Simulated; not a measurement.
Task: Valence configurations of Po III. Calculated with a radial shooting solver on a logarithmic mesh with Libxc functionals: scalar-relativistic Kohn-Sham, PBE, spin-polarised, spherical densities, finite nucleus; open shells are filled with parallel spins first (spin-orbit coupling, left out, can overturn this in heavy ions); Fermi nuclear charge, rms radius 5.5628 fm. Order these by energy: [Xe] 4f14 5d8 6s1 6p5; [Hg] 6p2; [Xe] 4f14 5d9.5 6s2 6p2.5; [Xe] 4f14 5d9 6s2 6p3; [Xe] 4f14 5d10 6p4; [Xe] 4f14 5d10 6s1 6p3; [Xe] 4f13 5d10 6s2 6p3; [Xe] 4f14 5d8 6s2 6p4.

Result: From the lowest, in eV above it: [Hg] 6p2 0.000; [Xe] 4f14 5d10 6s1 6p3 10.659; [Xe] 4f14 5d9.5 6s2 6p2.5 15.000; [Xe] 4f14 5d10 6p4 26.080; [Xe] 4f14 5d9 6s2 6p3 30.624; [Xe] 4f14 5d8 6s2 6p4 66.297; [Xe] 4f14 5d8 6s1 6p5 80.632; [Xe] 4f13 5d10 6s2 6p3 178.86. NIST lists [Hg] 6p2 as the ground configuration; this level of theory agrees among the configurations tried. The energies are those of spherical high-spin densities, not of single terms.

Run times: 8 timed runs behind this took 0.3 to 0.33 s of wall time each (median 0.32 s), on one thread (processor not recorded).
